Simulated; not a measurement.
Results of a calculation; reference values are marked as such.
Q: Ac34+, 55 electrons, occupied as [Kr] 4d10 4f9. Level of theory: scalar-relativistic Kohn-Sham, BLYP, spin-polarised, spherical densities, point nucleus; open shells are filled with parallel spins first (spin-orbit coupling, left out, can overturn this in heavy ions) (a radial shooting solver on a logarithmic mesh with Libxc functionals). Some entries of the table are withheld. Estimate them.

orbital  occ.  eigenvalue (hartree)  <r> (bohr)  <1/r> (bohr^-1)
1s down     1             -3980.452     0.01431            116.0
1s up       1             -3980.451     0.01431            116.0
2s up       1             -769.7975     0.06015            27.31
2s down     1             -769.7883     0.06014            27.31
2p up       3             -653.0492     0.05560            23.16
2p down     3             -653.0412     0.05560            23.16
3s up       1             -223.5928      0.1549            10.11
3s down     1             -223.3503      0.1548            10.12
3p up       3             -190.8675      0.1583            8.935
3p down     3             -190.6137      0.1582            8.944
3d up       5             -161.2384      0.1437            8.321
3d down     5             -161.0425      0.1435            8.329
4s up       1             -84.84662      0.3289            4.528
4s down     1             -84.48989      0.3292            4.520
4p up       3             -73.73747      0.3492            4.052
4p down     3             -73.40394      0.3496            4.044
4d up       5             -62.30612      0.3560            3.716
4d down     5             -61.97600      0.3567            3.707
4f up       7             -50.45177      0.3400            3.433
4f down     2             -50.07486      0.3410            3.426
5s up       0             -43.11529         (1)            2.347
5s down     0             -42.94546         (2)            2.338
5p up       0             -38.76610         (3)            2.138
5p down     0             -38.62009         (4)            2.129
5d up       0             -34.01238         (5)            1.964
5d down     0             -33.88437         (6)            1.954

A: 
(1) 5s up <r> (bohr): 0.6131
(2) 5s down <r> (bohr): 0.6149
(3) 5p up <r> (bohr): 0.6559
(4) 5p down <r> (bohr): 0.6581
(5) 5d up <r> (bohr): 0.6941
(6) 5d down <r> (bohr): 0.6970

Cost: the calculation behind this needed 0.25 s (wall time) on one thread (processor not recorded).
